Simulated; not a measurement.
A nudged elastic band was laid between two geometries of ClGaH$_{4}$ (6 atoms, charge 0, multiplicity 1).

Method: RKS PBE0-D4/def2-SVP.

- movable images: 5
- climbing image: yes
- spring: 5.0 eV/Å²
- optimiser: quadratic models (default)
- start path: through a guess of the saddle point
- force threshold: 0.03 eV/Å
- iteration limit: 60
- end points: relaxed

First end point:

```xyz
6
Properties=species:S:1:pos:R:3
Ga 0.001 0.186 0.010
H -0.004 0.697 1.504
H 1.363 0.113 -0.769
H -1.365 0.037 -0.752
Cl 0.079 -2.418 0.947
H 0.076 -2.008 2.169
```

Last end point:

```xyz
6
Properties=species:S:1:pos:R:3
Ga 0.020 -0.574 -0.281
H 0.011 0.261 2.049
H 1.412 0.098 -0.480
H -1.409 0.019 -0.462
Cl 0.082 -2.699 0.148
H 0.034 -0.499 2.135
```

Problem. What changes between the two ends?

Solution. Bonds broken: Ga1–H2, Cl5–H6. Bonds formed: Ga1–Cl5, H2–H6. ClGaH4 becomes ClGaH2 + H2.

Problem. Give the energies along the band, and the barrier.

Solution. The forces met the threshold. The highest image is number 3 of 0 to 6, 4.6 kcal/mol above the first end and 25.8 kcal/mol above the last; the last end lies 21.3 kcal/mol below the first. A vibrational analysis at the climbing image gives one clearly imaginary mode, 727i cm⁻¹: a first-order saddle point. The orbitals stay closed-shell, which can raise the energy where a bond breaks towards radicals; this wasn't checked here.

```json
{"image": "0", "path coordinate (Å)": "0.00", "energy (kcal/mol)": "0.0", "Ga1–H2 (Å)": "1.58", "Cl5–H6 (Å)": "1.29", "Ga1–Cl5 (Å)": "2.77"}
{"image": "1", "path coordinate (Å)": "0.44", "energy (kcal/mol)": "0.6", "Ga1–H2 (Å)": "1.59", "Cl5–H6 (Å)": "1.29", "Ga1–Cl5 (Å)": "2.77"}
{"image": "2", "path coordinate (Å)": "0.88", "energy (kcal/mol)": "1.9", "Ga1–H2 (Å)": "1.60", "Cl5–H6 (Å)": "1.32", "Ga1–Cl5 (Å)": "2.75"}
{"image": "3", "path coordinate (Å)": "1.32", "energy (kcal/mol)": "4.6", "Ga1–H2 (Å)": "1.69", "Cl5–H6 (Å)": "1.48", "Ga1–Cl5 (Å)": "2.54"}
{"image": "4", "path coordinate (Å)": "1.80", "energy (kcal/mol)": "-8.2", "Ga1–H2 (Å)": "1.91", "Cl5–H6 (Å)": "1.94", "Ga1–Cl5 (Å)": "2.31"}
{"image": "5", "path coordinate (Å)": "2.28", "energy (kcal/mol)": "-19.4", "Ga1–H2 (Å)": "2.21", "Cl5–H6 (Å)": "2.43", "Ga1–Cl5 (Å)": "2.19"}
{"image": "6", "path coordinate (Å)": "2.76", "energy (kcal/mol)": "-21.3", "Ga1–H2 (Å)": "2.48", "Cl5–H6 (Å)": "2.96", "Ga1–Cl5 (Å)": "2.17"}
```

Problem. What is the geometry of the highest image?

Solution. 
```xyz
6
Properties=species:S:1:pos:R:3
Ga 0.009 -0.097 -0.002
H 0.017 0.061 1.677
H 1.423 0.136 -0.603
H -1.423 0.062 -0.583
Cl 0.077 -2.437 0.974
H 0.047 -1.117 1.647
```

Problem. What are the harmonic wavenumbers there?

Solution. 727i, 272, 412, 613, 687, 803, 991, 1081, 1383, 1749, 2031, 2050 cm⁻¹.

The band took 8 iterations and of the order of 80 core-seconds.

Time of the run: 79 s on 1 thread of Arm Neoverse V2, with other jobs on the host, peak memory 0.14 GiB.
